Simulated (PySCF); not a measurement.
Point groups of optimised structures. The calculation used PBE0/pcSseg-1 in PySCF (dipole) on a GFN2-xTB geometry, gas phase. The symmetry is that of the one conformer found, every atom within 0.08 Å of its image; none is proved a minimum here.

Problem. `[CH:1]#[C:2][C@@H:3]1[SiH2:4][CH:5]=[C:6]1[CH2:7][CH2:8][SiH3:9]` with C5–C6–C7–C8 -87°, C6–C7–C8–Si9 -179°: symmetry, top, dipole?

Solution. C1; asymmetric top; symmetry number 1; this conformer is chiral (no improper operation); dipole 0.76 D; A, B, C = 2052, 610.1, 503.7 MHz.

Problem. What symmetry has `[CH3:1][P:2]1[CH2:3][CH2:4][c:5]2[cH:6][cH:7][cH:8][cH:9][c:10]21` with C1–P2–C3–C4 75°, P2–C3–C4–C5 25°, C3–C4–C5–C6 164°, C1–P2–C10–C9 93°?

Solution. C1; asymmetric top; symmetry number 1; this conformer is chiral (no improper operation); dipole 1.52 D; A, B, C = 2156, 985.2, 776.2 MHz.

Problem. `[CH3:1]/[CH:2]=[CH:3]/[P:4]1(=[O:5])[CH2:6][CH2:7][O:8][CH2:9][CH2:10]1` with C2–C3–P4–O5 0°, C3–P4–C6–C7 165°, P4–C6–C7–O8 -63°, C6–C7–O8–C9 70°, C7–O8–C9–C10 -70°, H–C1–C2–C3 0° (nearest H): symmetry, top, dipole?

Solution. Cs; near-prolate asymmetric top; symmetry number 1; 2 operations, which sort the 23 atoms into 16 sets; dipole 3.24 D, in the ac plane, which is the mirror; A, B, C = 2708, 631.2, 608.7 MHz; heavy atoms equivalent by symmetry: C6/C10, C7/C9.

Problem. Point group, rotor type and polarity of `[CH3:1][SiH:2]([CH3:3])[P:4]1[CH2:5][CH2:6][O:7][CH2:8][CH2:9]1` with C1–Si2–P4–C5 -169°, Si2–P4–C5–C6 157°, P4–C5–C6–O7 -66°, C5–C6–O7–C8 66°, C6–O7–C8–C9 -66°?

Solution. Cs; asymmetric top; symmetry number 1; 2 operations, which sort the 24 atoms into 14 sets; dipole 1.16 D, in the ac plane, which is the mirror; heavy atoms equivalent by symmetry: C1/C3, C5/C9, C6/C8.

Problem. `[CH3:1][CH2:2][P:3]1(=[O:4])[CH2:5][CH2:6][C:7](=[O:8])[CH2:9][CH2:10]1` with C1–C2–P3–O4 -54°, C2–P3–C5–C6 170°, P3–C5–C6–C7 -63°, C5–C6–C7–O8 -113°, C6–C7–C9–C10 -66°: symmetry, top, dipole?

Solution. C1; near-prolate asymmetric top; symmetry number 1; this conformer is chiral (no improper operation); dipole 3.11 D.

Run times: 5 timed runs behind this (PBE0/pcSseg-1 NMR shielding; inputs of 21 to 24 atoms) took 55 s to 4.1 min of wall time each (median 1.7 min), on one thread of Arm Neoverse N1 or Arm Neoverse V2 (where recorded). Some hosts were shared with other jobs, which can slow a run.
